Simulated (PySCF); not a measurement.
A series of related molecules.

All values: PBE0/pcSseg-1 (PySCF) at GFN2-xTB geometries, gas phase, one conformer each.

**Question.** Rank by LUMO energy, lowest first.
A. `CN(C)[SiH](C=O)N(C)C`
B. `C[Si@@H](CN(C)C)N(C)C`
C. `CN(C)[SiH]([SiH3])N(C)C`
D. `[Si@@H](C)(N(C)C)NC`
E. `CN(C)[Si@@H](C)N(C)[SiH3]`

**Answer.** A (-1.33 eV), C (0.25 eV), E (0.78 eV), B (1.15 eV), D (1.36 eV).

**Question.** Rank by the highest IAO charge on any atom, lowest value first.
A. `CN[SiH](N(C)C)N(C)C`
B. `CN(C)C[Si@H](C)N(C)C`
C. `CN(C)[SiH](C)N(C)C`
D. `CN(C)[Si](N(C)C)(C)C`
E. `CN1CCN(C)[SiH]1C`
F. `CN(C)[SiH]([SiH3])N(C)C`

**Answer.** F (+0.864 e), B (+0.969 e), C (+1.121 e), E (+1.137 e), A (+1.204 e), D (+1.246 e).

**Question.** Rank by dipole moment, lowest first.
A. `[CH3:1][N:2]([CH3:3])[SiH:4]([SiH3:5])[N:6]([CH3:7])[CH3:8]` with C1–N2–Si4–Si5 171°, N2–Si4–N6–C7 -161°
B. `[CH3:1][N:2]1[CH2:3][CH2:4][N:5]([CH3:6])[SiH:7]1[CH3:8]` with C1–N2–C3–C4 180°, N2–C3–C4–N5 -32°, C3–C4–N5–C6 180°, C4–N5–Si7–C8 113°
C. `[CH3:1][N:2]([CH3:3])[Si@@H:4]([CH3:5])[N:6]([CH3:7])[SiH3:8]` with C1–N2–Si4–C5 -169°, N2–Si4–N6–C7 -57°
D. `[CH3:1][N:2]([CH3:3])[Si:4]([CH3:5])([CH3:6])[N:7]([CH3:8])[CH3:9]` with C1–N2–Si4–C5 -173°, N2–Si4–N7–C8 -52° (bis(dimethylamino)dimethylsilane)
E. `[CH3:1][N:2]([CH3:3])[Si@H:4]1[CH2:5][CH2:6][N:7]1[CH3:8]` with C1–N2–Si4–C5 114°, N2–Si4–C5–C6 115°, Si4–C5–C6–N7 -10°, C5–C6–N7–C8 171°, N2–Si4–N7–C6 -134°
F. `[CH3:1][N:2]([CH3:3])[SiH:4]([CH:5]=[O:6])[N:7]([CH3:8])[CH3:9]` with C1–N2–Si4–C5 154°, N2–Si4–C5–O6 154°, N2–Si4–N7–C8 -157°

**Answer.** D (0.10 D), B (0.46 D), E (0.73 D), A (1.00 D), C (1.17 D), F (2.93 D).

All values together:

| SMILES | change | formula | μ (D) | HOMO (eV) | LUMO (eV) | lowest IAO charge (e) | highest IAO charge (e) | lowest Hirshfeld charge (e) | highest Hirshfeld charge (e) |
| --- | --- | --- | --- | --- | --- | --- | --- | --- | --- |
| CN(C)[SiH](C)N(C)C | parent | C5H16N2Si | 0.45 | -6.09 | 1.29 | -0.748 (C) | +1.121 (Si) | -0.222 (C) | +0.413 (Si) |
| CN(C)[SiH](C=O)N(C)C | CH2 replaced by C=O | C5H14N2OSi | 2.93 | -6.20 | -1.33 | -0.520 (N) | +1.063 (Si) | -0.196 (O) | +0.397 (Si) |
| CN(C)[Si@H]1CCN1C | ring closed by a new C-C bond | C5H14N2Si | 0.73 | -6.11 | 1.14 | -0.582 (C) | +1.088 (Si) | -0.178 (C) | +0.404 (Si) |
| CN(C)[SiH]([SiH3])N(C)C | C replaced by Si | C4H16N2Si2 | 1.00 | -6.22 | 0.25 | -0.503 (N) | +0.864 (Si) | -0.171 (N) | +0.329 (Si) |
| CN(C)[Si@@H](C)N(C)[SiH3] | C replaced by Si | C4H16N2Si2 | 1.17 | -6.26 | 0.78 | -0.772 (N) | +1.117 (Si) | -0.257 (N) | +0.415 (Si) |
| CN1CCN(C)[SiH]1C | ring closed by a new C-C bond | C5H14N2Si | 0.46 | -5.86 | 1.18 | -0.750 (C) | +1.137 (Si) | -0.222 (C) | +0.413 (Si) |
| CN[SiH](N(C)C)N(C)C | NH inserted into a Si-C bond | C5H17N3Si | 0.51 | -6.02 | 1.33 | -0.684 (N) | +1.204 (Si) | -0.241 (N) | +0.417 (Si) |
| CN(C)C[Si@H](C)N(C)C | CH2 inserted into a N-Si bond | C6H18N2Si | 0.97 | -5.50 | 1.15 | -0.739 (C) | +0.969 (Si) | -0.225 (C) | +0.384 (Si) |
| CN[Si@H](C)N(C)C | terminal C group replaced by H | C4H14N2Si | 0.78 | -6.14 | 1.36 | -0.751 (C) | +1.138 (Si) | -0.246 (N) | +0.412 (Si) |
| CN(C)[Si](C)(C)N(C)C | H on Si replaced by CH3 | C6H18N2Si | 0.10 | -6.00 | 1.11 | -0.746 (C) | +1.246 (Si) | -0.224 (C) | +0.449 (Si) |

Conformers: `[CH3:1][N:2]([CH3:3])[SiH:4]([CH3:5])[N:6]([CH3:7])[CH3:8]` with C1–N2–Si4–C5 -173°, N2–Si4–N6–C7 -52°; `[CH3:1][N:2]([CH3:3])[SiH:4]([CH:5]=[O:6])[N:7]([CH3:8])[CH3:9]` with C1–N2–Si4–C5 154°, N2–Si4–C5–O6 154°, N2–Si4–N7–C8 -157°; `[CH3:1][N:2]([CH3:3])[Si@H:4]1[CH2:5][CH2:6][N:7]1[CH3:8]` with C1–N2–Si4–C5 114°, N2–Si4–C5–C6 115°, Si4–C5–C6–N7 -10°, C5–C6–N7–C8 171°, N2–Si4–N7–C6 -134°; `[CH3:1][N:2]([CH3:3])[SiH:4]([SiH3:5])[N:6]([CH3:7])[CH3:8]` with C1–N2–Si4–Si5 171°, N2–Si4–N6–C7 -161°; `[CH3:1][N:2]([CH3:3])[Si@@H:4]([CH3:5])[N:6]([CH3:7])[SiH3:8]` with C1–N2–Si4–C5 -169°, N2–Si4–N6–C7 -57°; `[CH3:1][N:2]1[CH2:3][CH2:4][N:5]([CH3:6])[SiH:7]1[CH3:8]` with C1–N2–C3–C4 180°, N2–C3–C4–N5 -32°, C3–C4–N5–C6 180°, C4–N5–Si7–C8 113°; `[CH3:1][NH:2][SiH:3]([N:4]([CH3:5])[CH3:6])[N:7]([CH3:8])[CH3:9]` with C1–N2–Si3–N4 -174°, N2–Si3–N4–C5 62°, N2–Si3–N7–C8 -158°; `[CH3:1][N:2]([CH3:3])[CH2:4][Si@H:5]([CH3:6])[N:7]([CH3:8])[CH3:9]` with C1–N2–C4–Si5 -60°, N2–C4–Si5–C6 -135°, C4–Si5–N7–C8 55°; `[CH3:1][NH:2][Si@H:3]([CH3:4])[N:5]([CH3:6])[CH3:7]` with C1–N2–Si3–C4 -61°, N2–Si3–N5–C6 163°; `[CH3:1][N:2]([CH3:3])[Si:4]([CH3:5])([CH3:6])[N:7]([CH3:8])[CH3:9]` with C1–N2–Si4–C5 -173°, N2–Si4–N7–C8 -52°.

**Question.** Give the shifts from the parent, `CN(C)[SiH](C)N(C)C`.

**Answer.** 
| SMILES | change in μ (D) | change in HOMO (eV) | change in LUMO (eV) |
| --- | --- | --- | --- |
| CN(C)[SiH](C=O)N(C)C | +2.48 | -0.11 | -2.62 |
| CN(C)[Si@H]1CCN1C | +0.28 | -0.02 | -0.15 |
| CN(C)[SiH]([SiH3])N(C)C | +0.55 | -0.13 | -1.04 |
| CN(C)[Si@@H](C)N(C)[SiH3] | +0.72 | -0.17 | -0.51 |
| CN1CCN(C)[SiH]1C | +0.01 | +0.23 | -0.11 |
| CN[SiH](N(C)C)N(C)C | +0.06 | +0.07 | +0.04 |
| CN(C)C[Si@H](C)N(C)C | +0.52 | +0.59 | -0.14 |
| CN[Si@H](C)N(C)C | +0.33 | -0.05 | +0.07 |
| CN(C)[Si](C)(C)N(C)C | -0.35 | +0.09 | -0.18 |

Time and hardware: 10 timed runs behind this (PBE0/pcSseg-1 NMR shielding; inputs of 21 to 27 atoms) took 47 s to 2.2 min of wall time each (median 93 s), on one thread of Arm Neoverse N1 or Arm Neoverse V2. The hosts were shared, so the times are rough.
